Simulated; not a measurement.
All-electron atom: Bh12+ in [Rn] 5f9 (the NIST ground configuration).

Calculated with a radial shooting solver on a logarithmic mesh with Libxc functionals: Dirac Kohn-Sham, BLYP, spin-unpolarised, spherical densities, finite nucleus; open shells are shared between the two j in proportion to 2j + 1; Fermi nuclear charge, rms radius 5.97 fm (estimated from 0.836 A^(1/3) + 0.57 fm).

Energy parts (eV):
part                       energy
total                 -1136100.10
kinetic                1546450.84
electron-nucleus      -3055314.25
Hartree                 389988.60
exchange-correlation    -17225.29

Orbitals (lengths in bohr, moments of r in powers of bohr):
| orbital | occ. | eigenvalue (eV) | <r^2> | <r> | small-component weight |
|---|---|---|---|---|---|
| 1s1/2 | 2 | -169484.3 | 0.0001652 | 0.01070 | 1.83e-01 |
| 2s1/2 | 2 | -33863.96 | 0.002367 | 0.04394 | 4.47e-02 |
| 2p1/2 | 2 | -32924.49 | 0.001554 | 0.03454 | 4.52e-02 |
| 2p3/2 | 4 | -24533.13 | 0.002704 | 0.04705 | 3.52e-02 |
| 3s1/2 | 2 | -9117.311 | 0.01551 | 0.1157 | 1.56e-02 |
| 3p1/2 | 2 | -8665.471 | 0.01364 | 0.1074 | 1.57e-02 |
| 3p3/2 | 4 | -6657.933 | 0.01961 | 0.1297 | 1.27e-02 |
| 3d3/2 | 4 | -5949.032 | 0.01443 | 0.1108 | 1.26e-02 |
| 3d5/2 | 6 | -5586.695 | 0.01597 | 0.1170 | 1.20e-02 |
| 4s1/2 | 2 | -2692.307 | 0.07000 | 0.2486 | 6.01e-03 |
| 4p1/2 | 2 | -2475.233 | 0.06829 | 0.2445 | 5.93e-03 |
| 4p3/2 | 4 | -1913.307 | 0.09283 | 0.2858 | 4.79e-03 |
| 4d3/2 | 4 | -1573.647 | 0.08889 | 0.2778 | 4.57e-03 |
| 4d5/2 | 6 | -1478.573 | 0.09605 | 0.2891 | 4.32e-03 |
| 4f5/2 | 6 | -1031.974 | 0.08374 | 0.2691 | 3.98e-03 |
| 4f7/2 | 8 | -1004.516 | 0.08692 | 0.2744 | 3.88e-03 |
| 5s1/2 | 2 | -826.3249 | 0.2740 | 0.4949 | 2.22e-03 |
| 5p1/2 | 2 | -731.7668 | 0.2863 | 0.5048 | 2.12e-03 |
| 5p3/2 | 4 | -574.3936 | 0.3840 | 0.5852 | 1.68e-03 |
| 5d3/2 | 4 | -435.1469 | 0.4370 | 0.6215 | 1.46e-03 |
| 5d5/2 | 6 | -411.6518 | 0.4711 | 0.6456 | 1.37e-03 |
| 6s1/2 | 2 | -293.5187 | 1.068 | 0.9810 | 7.15e-04 |
| 6p1/2 | 2 | -258.3543 | 1.191 | 1.035 | 6.45e-04 |
| 5f5/2 | 3.85714 | -247.8758 | 0.6387 | 0.7449 | 1.00e-03 |
| 5f7/2 | 5.14286 | -242.9152 | 0.6619 | 0.7585 | 9.72e-04 |
| 6p3/2 | 4 | -219.3385 | 1.572 | 1.191 | 5.09e-04 |

The highest occupied level is 6p3/2 at -219.34 eV. The density falls to 0.001 e/bohr^3 at r = 2.40 bohr. The electron density at the nucleus is 2.245e+07 e/bohr^3.

Time and hardware: the calculation behind this took 0.2 s of wall time on one thread (processor not recorded).
